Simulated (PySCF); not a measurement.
Constitutional and geometric isomers with formula C2H4BN. Isolated molecules, 0 K electronic values unless said otherwise. One relaxed conformer stands for each flexible species; it need not be the lowest. Strings in code marks are SMILES.

The brightest of the four lowest singlets (TDA) from two functionals at the same geometries (CAM-B3LYP-D3(BJ)/def2-TZVP), both in PySCF: PBE-D3(BJ)/def2-TZVP and CAM-B3LYP-D3(BJ)/def2-TZVP. Excitations are Tamm–Dancoff values on a coarser integration grid. The basis has no diffuse functions, so Rydberg states are missing or too high.

| species | CAM-B3LYP-D3(BJ)/def2-TZVP (eV) |
|---|---|
| `CBC#N` | 6.70 |
| `N(=C/B=C)/[H]` | 5.74 |
| `BC#CN` | 5.47 |
| `B=NC=C` | 5.99 |

Task: What does PBE-D3(BJ)/def2-TZVP give for each?

Result: 
- `CBC#N`: 6.25
- `N(=C/B=C)/[H]`: 5.08
- `BC#CN`: 5.29
- `B=NC=C`: 5.68
Over these rows, drawn at random from the members with no instability flagged (it was tested for open shells, ions and some series alone), PBE minus CAM-B3LYP-D3(BJ): mean -0.40 eV, from -0.65 eV to -0.18 eV.
